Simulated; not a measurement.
One change: `[F][Zr]([SH])([Cl])[Cl]` becomes `C#[C][Zr]([F])([Cl])[Cl]`.

PBE0-D4/def2-TZVP geometries, multiplicity 1. Each molecule was computed in one conformer, which needn't be the lowest.

Elements past krypton have def2 core potentials.

```tsv
property	`[F][Zr]([SH])([Cl])[Cl]`
HOMO–LUMO gap (B3LYP/def2-TZVPP) / eV	5.40
size of the dipole moment (B3LYP/def2-TZVPP) / D	0.95
LUMO energy (PBE/def2-TZVPP) / eV	-3.22
size of the dipole moment (PBE/def2-TZVPP) / D	0.99
ideal-gas entropy at 298 K and 1 bar (rigid rotor, harmonic PBE0-D4/def2-TZVP) / J/(mol·K)	403
HOMO–LUMO gap (PBE/def2-TZVPP) / eV	3.84
```

**Question.** What does the change do to each property? (Estimate.)

**Answer.** The program gave:
| property | `C#[C][Zr]([F])([Cl])[Cl]` | shift |
| --- | --- | --- |
| HOMO–LUMO gap (B3LYP/def2-TZVPP) / eV | 5.62 | 0.22 |
| size of the dipole moment (B3LYP/def2-TZVPP) / D | 1.63 | 0.68 |
| LUMO energy (PBE/def2-TZVPP) / eV | -3.44 | -0.22 |
| size of the dipole moment (PBE/def2-TZVPP) / D | 1.56 | 0.57 |
| ideal-gas entropy at 298 K and 1 bar (rigid rotor, harmonic PBE0-D4/def2-TZVP) / J/(mol·K) | 404 | 1 |
| HOMO–LUMO gap (PBE/def2-TZVPP) / eV | 4.11 | 0.27 |

With PBE0 the HOMO falls by 0.48 eV and the LUMO falls by 0.27 eV, so the gap widens by about 0.21 eV. PBE moves the HOMO by -0.48 eV and ωB97M-V by -0.56 eV. The zero-point energy changes by 25.2 kJ/mol with +3 modes. Dipoles are sizes alone; their direction can turn. Modes under 60 cm⁻¹, often nearly free rotors, make the harmonic entropy too high.

B3LYP here is the variant with VWN-RPA as its local correlation; programs differ in this.

Wall times of runs on species here (6 to 7 atoms): PBE0-D4/def2-TZVPP single point (2 runs), 3.7 to 4.4 s each; B97M-V/def2-TZVPP single point (2 runs), 11 to 12 s each; wB97M-V/def2-TZVPP single point (2 runs), 15 to 16 s each; PBE0-D4/def2-TZVP relaxation (2 runs), 38 s to 2.2 min each; PBE0-D4/def2-TZVP vibrational analysis (2 runs), 98 s to 2.3 min each. They ran on 4 threads of Arm Neoverse V1. The hosts were shared with other jobs. The program was a development build.
